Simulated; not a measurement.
Values are calculated unless marked as measured or tabulated.
Re I, configuration [Xe] 4f14 5d(up 3.5, down 1.5) 6s2 (fractional occupations, a model configuration).

Level of theory: scalar-relativistic Kohn-Sham, PBE, spin-polarised, spherical densities, finite nucleus; Fermi nuclear charge, rms radius 5.3698 fm (a radial shooting solver on a logarithmic mesh with Libxc functionals).

Energy parts (hartree):
| part | energy |
|---|---|
| total | -16689.4547 |
| kinetic | 18435.9057 |
| electron-nucleus | -41307.1428 |
| Hartree | 6512.1434 |
| exchange-correlation | -330.3610 |

Orbitals (lengths in bohr, moments of r in powers of bohr):
orbital  occ.  eigenvalue (hartree)   <1/r>
1s up       1             -2632.589   88.72
1s down     1             -2632.589   88.72
2s up       1             -456.4693   20.76
2s down     1             -456.4658   20.76
2p up       3             -398.4541   18.75
2p down     3             -398.4513   18.75
3s up       1             -105.6805   7.691
3s down     1             -105.6795   7.691
3p up       3             -88.56514   7.086
3p down     3             -88.56396   7.086
3d up       5             -69.13537   6.690
3d down     5             -69.13305   6.690
4s up       1             -22.05229   3.274
4s down     1             -22.04915   3.273
4p up       3             -16.43636   2.971
4p down     3             -16.43346   2.971
4d up       5              -9.38257   2.648
4d down     5              -9.37915   2.648
4f up       7              -1.55561   2.162
4f down     7              -1.54888   2.165
5s up       1              -3.14340   1.291
5s down     1              -3.11350   1.296
5p up       3              -1.74435   1.087
5p down     3              -1.70518   1.092
5d up     3.5              -0.21670  0.6925
5d down   1.5              -0.17284  0.6818
6s up       1              -0.22957  0.4189
6s down     1              -0.20425  0.4047

The highest occupied level is 5d down at -4.703 eV. The electron density at the nucleus is 1.649e+06 e/bohr^3 (large components only).

Run time: the calculation behind this needed 0.33 s (wall time) on one thread (processor not recorded).
